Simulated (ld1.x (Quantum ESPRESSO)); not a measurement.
Building the RRKJ potential for Th (LDA (PZ), fully relativistic).

ld1.x (Quantum ESPRESSO) 7.5 was run on this input:

```
&input
   title='Th', zed=90., rel=2, dft='PZ', iswitch=3,
   config='[Rn] 5f0 6d2 7s2 7p0', rel_dist='average',
   nld=7, rlderiv=3.10, eminld=-5.0, emaxld=5.0, deld=0.02
 /
 &inputp
   pseudotype=2, tm=.false., lloc=0,
   nlcc=.true.,
   file_pseudopw='Th.UPF', file_wfcaegen='ae.wfc', file_wfcncgen='nc.wfc', file_beta='beta', file_chi='chi'
 /
4
6P  2  1   6.00   0.00  2.50  2.50  0.0
6D  3  2   2.00   0.00  2.85  2.85  0.0
5F  4  3   0.00   0.00  1.45  1.45  0.0
6S  1  0   2.00   0.00  2.00  2.00  0.0
 &test
   configts(1)='5f0 6s2 6p6 6d2 7s2 7p0'
 /
```

Command:

```bash
ld1.x < Th.in > Th.out
```

The program printed (shortened: banner, matrices, multipoles, cross overlaps and the repeated all-electron block are left out):

```
[... start of the log left out ...]
     R is outside the sphere for l=    3 j= 2.50
     R is outside the sphere for l=    3 j= 3.50

     ---------------------- Testing the pseudopotential ----------------------

     Th
     dirac relativistic calculation

     atomic number is 90.00   valence charge is 12.00
     dft =PZ   lsd =0 sic =0 latt =0  beta=0.20 tr2=1.0E-14
     mesh =1289 r(mesh) =  99.50325 xmin = -7.00 dx = 0.01250

     n l  j  nl             e AE (Ry)       e PS (Ry)    De AE-PS (Ry)
     4 3 2.5 5F   1( 0.00)       -0.31077       -0.31077        0.00000
     4 3 3.5 5F   1( 0.00)       -0.26262       -0.26262        0.00000
     1 0 0.5 6S   1( 2.00)       -3.37326       -0.01825       -3.35502  !
     2 1 0.5 6P   1( 2.00)       -2.15885       -0.04851       -2.11034  !
     2 1 1.5 6P   1( 4.00)       -1.57536       -0.00333       -1.57203  !
     3 2 1.5 6D   1( 0.80)       -0.25948       -0.00003       -0.25945  !
     3 2 2.5 6D   1( 1.20)       -0.22096       -0.00001       -0.22094  !
     2 0 0.5 7S   1( 2.00)       -0.33614       -0.00000       -0.33614  !
     3 1 0.5 7P   1( 0.00)       -0.13392       -0.13392        0.00000
     3 1 1.5 7P   1( 0.00)       -0.08781       -0.08781        0.00000

     eps = 6.2E-02  iter =201

     Etot =  -53046.111502 Ry,  -26523.055751 Ha, -721729.114471 eV
     Etotps =   -22.304455 Ry,     -11.152228 Ha,    -303.467573 eV

     Ekin =      26.542892 Ry,      13.271446 Ha,     361.134444 eV
     Encl =     -30.166858 Ry,     -15.083429 Ha,    -410.441013 eV
     Ehrt =       3.915166 Ry,       1.957583 Ha,      53.268546 eV
     Ecxc =     -22.595655 Ry,     -11.297828 Ha,    -307.429550 eV
     (Ecc =     -18.404477 Ry,      -9.202239 Ha,    -250.405668 eV)

     ---------------------- End of pseudopotential test ----------------------
```

The run took about 3.2 s on one core of a shared server CPU.
